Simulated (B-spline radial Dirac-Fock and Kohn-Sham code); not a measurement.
# Run log: Po³⁺

ΔSCF core binding energies without Breit or QED terms, calculated with a radial finite-basis atomic code. Keys: rel is the Hamiltonian (dirac, or spin-free x2c and nr, where L3 and M5 stand for the whole 2p and 3d shells), method is hf or an exchange,correlation pair (spin-unpolarised, also for the hole states), nuc the nuclear model, radius_factor scales its radius, rmax is the box in bohr, h the logarithmic mesh step, order the B-spline order, points the quadrature points per cell, c_factor scales the speed of light, and damp, ndamp, maxit and tol steer the iteration. The run stops when the commutator error falls below 10·tol·max(1, Z/10), or the numerical noise floor, and the energy has settled to about 1e-8 Ha; the virial ratio is −V/T.

Input (task.json):

```json
{"items": [{"Z": 84, "q": 3, "cfg": [[1, 0, 2], [2, 0, 2], [2, 1, 6], [3, 0, 2], [3, 1, 6], [3, 2, 10], [4, 0, 2], [4, 1, 6], [4, 2, 10], [4, 3, 14], [5, 0, 2], [5, 1, 6], [5, 2, 10], [6, 0, 2], [6, 1, 1]], "A": 209, "rrms": 5.5628, "do": "settings", "holes": ["K", "L3", "M5"],
  "settings": [{"rel": "dirac", "method": "hf", "nuc": "fermi", "radius_factor": 1.0, "rmax": 45.0, "h": 0.3, "order": 8, "points": 10, "c_factor": 1.0, "maxit": 2, "damp": 0.5, "ndamp": 3, "tol": 1e-08}]}]}
```

Command: `python xray2_run.py task.json out`

Ground-state iterations:

```
iter   energy (Ha)        error
   1   -22227.42013891  2.33e+00
   2   -22228.97249014  9.77e-02
```

The ground state had not converged after 2 iterations, with total energy -22228.97249 Ha, virial ratio 1.85373 and highest orbital energy -32.97 eV. ΔSCF binding energies: K (1s) 93718.3 eV, L3 (2p3/2) 13933.9 eV, M5 (3d5/2) 2756.1 eV (not all states converged, so these are not final).

Question: One setting is unsound. Which, and why?

Answer: maxit ends the run before self-consistency. With the default settings (Dirac Hartree-Fock): The ground state converged in 10 iterations, with total energy -22229.04318 Ha, virial ratio 1.85258 and highest orbital energy -33.36 eV. ΔSCF binding energies: K (1s) 93670.3 eV, L3 (2p3/2) 13891.3 eV, M5 (3d5/2) 2723.3 eV.
